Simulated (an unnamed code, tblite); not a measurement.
Forces on (H2In-mu-OEt)2 (C4H14In2O2) at its PBE-D4/def2-SVP geometry. Total charge 0; singlet.

In the def2 sets In takes a core potential; there is no spin–orbit coupling. The xTB rows come from tblite.

GFN2-xTB (tblite), largest force 0.71 eV/Å:

```xyz
22
positions Å, forces eV/Å
In    0.011    1.148   -1.376   -0.089    0.105   -0.137
H     0.626    0.932   -2.974   -0.149    0.082    0.381
H    -0.749    2.430   -0.485    0.198   -0.228   -0.237
O     1.497    0.243   -0.019    0.106    0.211    0.312
C     2.060    1.016    1.036   -0.115    0.319    0.037
C     3.197    0.268    1.717    0.517   -0.287    0.394
In    0.496   -1.667    0.446    0.108   -0.125    0.098
H     1.245   -2.879   -0.527   -0.186    0.270    0.254
H    -0.086   -1.547    2.078    0.117   -0.098   -0.351
O    -1.029   -0.719   -0.833   -0.337    0.048    0.144
C    -2.393   -0.680   -0.427   -0.119   -0.126    0.319
C    -3.285   -0.171   -1.551   -0.484    0.253   -0.458
H     2.447    1.973    0.615   -0.117   -0.333    0.032
H     1.284    1.295    1.791    0.279   -0.244   -0.296
H     2.832   -0.672    2.186    0.039    0.408   -0.322
H     3.653    0.881    2.521   -0.273   -0.235   -0.493
H     3.986    0.004    0.987   -0.459    0.152    0.323
H    -2.713   -1.709   -0.139    0.182    0.277   -0.141
H    -2.527   -0.042    0.482    0.123   -0.167   -0.446
H    -4.351   -0.167   -1.244    0.612   -0.093   -0.098
H    -3.018    0.871   -1.831    0.038   -0.493    0.176
H    -3.182   -0.807   -2.453    0.009    0.307    0.510
```

PBE-D4/def2-TZVP (unnamed code), largest force 0.44 eV/Å:

```
In -0.005 -0.044 0.072
H -0.032 0.000 0.105
H 0.049 -0.088 -0.049
O -0.122 -0.106 -0.121
C 0.009 0.356 0.212
C 0.147 -0.167 0.077
In -0.034 0.079 -0.009
H -0.043 0.084 0.048
H 0.035 0.003 -0.106
O 0.210 0.024 -0.036
C -0.313 -0.074 0.305
C -0.084 0.098 -0.203
H -0.090 -0.246 0.089
H 0.169 -0.096 -0.190
H 0.083 0.247 -0.114
H -0.117 -0.118 -0.186
H -0.191 0.066 0.164
H 0.094 0.251 -0.085
H 0.065 -0.141 -0.240
H 0.260 -0.012 -0.049
H -0.070 -0.265 0.086
H -0.020 0.151 0.230
```

PBE0-D4/def2-TZVP (unnamed code), largest force 0.57 eV/Å:

```
In 0.054 -0.342 0.255
H -0.092 0.040 0.229
H 0.114 -0.195 -0.136
O -0.253 0.071 0.233
C -0.079 0.242 -0.001
C 0.139 -0.176 0.070
In -0.083 0.367 -0.209
H -0.103 0.169 0.149
H 0.091 -0.017 -0.245
O -0.012 0.205 0.255
C -0.073 -0.118 0.236
C -0.070 0.101 -0.205
H -0.176 -0.479 0.190
H 0.351 -0.186 -0.393
H 0.159 0.454 -0.218
H -0.226 -0.249 -0.369
H -0.374 0.129 0.320
H 0.168 0.498 -0.162
H 0.123 -0.294 -0.477
H 0.503 -0.016 -0.109
H -0.126 -0.493 0.151
H -0.035 0.289 0.437
```

Wall-clock times with 22 atoms in the input: PBE-D4/def2-TZVP single point in the unnamed code, 6.5 s on one NVIDIA H100 GPU, with 2 threads; PBE0-D4/def2-TZVP single point in the unnamed code, 6.5 s on one NVIDIA H100 GPU, with 2 threads. They ran on 2 threads of AMD EPYC 7R13, plus one NVIDIA H100 GPU. Each time covers all that its run computed. The hosts and some GPUs were shared with other jobs. The unnamed code was a development build.
